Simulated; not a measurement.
Hs XCVI, configuration [Ne] 3s2 3p1 (the NIST ground configuration). Calculated with a radial shooting solver on a logarithmic mesh with Libxc functionals: scalar-relativistic Kohn-Sham, LDA (Slater exchange, Perdew-Wang correlation), spin-polarised, spherical densities, finite nucleus; open shells are filled with parallel spins first (spin-orbit coupling, left out, can overturn this in heavy ions); Fermi nuclear charge, rms radius 5.97 fm (estimated from 0.836 A^(1/3) + 0.57 fm).

Radial electron density D(r) = 4 pi r^2 rho(r):

| r (bohr) | D(r) (e/bohr) | spin D(r) |
|---|---|---|
| 0.0007903 | 42.11 | -0.000247 |
| 0.0009808 | 52.98 | 0.000366 |
| 0.001208 | 65.38 | 0.00170 |
| 0.001499 | 80.22 | 0.00461 |
| 0.00186 | 96.80 | 0.0105 |
| 0.00229 | 113.8 | 0.0214 |
| 0.002842 | 131.4 | 0.0429 |
| 0.0035 | 146.6 | 0.0812 |
| 0.004343 | 158.7 | 0.153 |
| 0.005348 | 164.5 | 0.274 |
| 0.006637 | 162.9 | 0.489 |
| 0.008171 | 154.3 | 0.824 |
| 0.01014 | 141.2 | 1.36 |
| 0.01249 | 130.4 | 2.07 |
| 0.0155 | 129.0 | 2.98 |
| 0.01908 | 141.8 | 3.82 |
| 0.02368 | 166.4 | 4.27 |
| 0.02939 | 187.5 | 3.79 |
| 0.03618 | 186.2 | 2.29 |
| 0.04491 | 153.9 | 0.449 |
| 0.05529 | 106.3 | 0.197 |
| 0.06862 | 66.01 | 3.09 |
| 0.08449 | 48.29 | 7.85 |
| 0.1049 | 39.84 | 10.8 |
| 0.1291 | 27.22 | 9.02 |
| 0.1602 | 11.87 | 4.52 |
| 0.1973 | 3.125 | 1.36 |
| 0.2448 | 0.4018 | 0.202 |
| 0.3015 | 0.02596 | 0.0150 |
| 0.3741 | 0.0005800 | 0.000390 |

D(r) has 2 maxima, at r = 0.00570, 0.0324 bohr, and minima at 0.0143 bohr, inside which lie 1.89 electrons.

The calculation behind this took 0.16 s (wall time) on one thread (processor not recorded).
